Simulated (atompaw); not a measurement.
## Pseudopotential generation for Al (Z = 13): PAW (atompaw), LDA (PW92), scalar-relativistic.

atompaw 4.2.0.5 input, output lines left out:

```
Al 13
LDA-PW scalarrelativistic loggrid 1500 logderivrange -10 5 376
3 3 0 0 0 0
3 1 1
0 0 0
c
v
v
v
v
2
1.35 1.10 1.20 0.90
n
n
y
0.45
y
1.7
n
custom rrkj gramschmidtortho sinc
bessel
0.85
1.35
0.55
1.20
1.35
1.15
```

All-electron outer shells of the reference configuration (LDA (PW92), scalar-relativistic, ld1.x):

```
shell  level (eV)  outermost node (bohr)  outermost maximum (bohr)
   1s    -1504.30                      –                      0.08
   2s     -107.51                   0.17                      0.50
   2p      -69.72                      –                      0.43
   3s       -7.83                   0.80                      2.06
   3p       -2.78                   0.82                      2.64
```

Question: Does the generator finish with these settings?

Answer: No. atompaw 4.2.0.5 stopped with "atompaw: The overlap operator has at least one negative eigenvalue!": the overlap operator built from these waves and projectors is not positive definite.

Run time: the atompaw run behind this lasted 2.2 s of wall time on one thread (processor not recorded).
